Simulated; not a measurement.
Mulliken charges of `[AlH2][O]C=S` from r2SCAN/def2-TZVPP (PBE0-D4/def2-TZVP geometry).

```tsv
atom	x (Å)	y (Å)	z (Å)	charge (e)
Al1	-0.861	1.005	0.529	0.567
O2	0.514	-0.031	0.408	-0.267
C3	0.862	-0.955	-0.467	0.105
S4	2.215	-1.830	-0.401	-0.219
H5	-1.953	0.869	-0.600	-0.147
H6	-0.856	1.971	1.766	-0.130
H7	0.140	-1.098	-1.280	0.091
```

Q: By hand: the dipole of these point charges (1 e Å = 4.8032 D).

A: Σ q r = (-0.609, 0.395, -0.028) e Å, of length 0.726 e Å = 3.49 D.

Q: How does the dipole of the full density compare? (Estimate.)

A: the program gave: (-0.640, 0.437, -0.001) e Å, 3.72 D; the point charges give 0.94 times that, at 3° from its direction.

Point charges leave out the atoms' own dipoles, such as those of lone pairs, and Mulliken's split depends on the basis, so the close match here is no proof of good charges.

Wall-clock times of runs on this molecule (7 atoms): PBE0-D4/def2-TZVPP single point, 1.1 s; PBE0-D4/def2-TZVP vibrational analysis, 33 s. They ran on 2 threads of AMD EPYC 9R45. The hosts were shared with other jobs. The program was a development build.
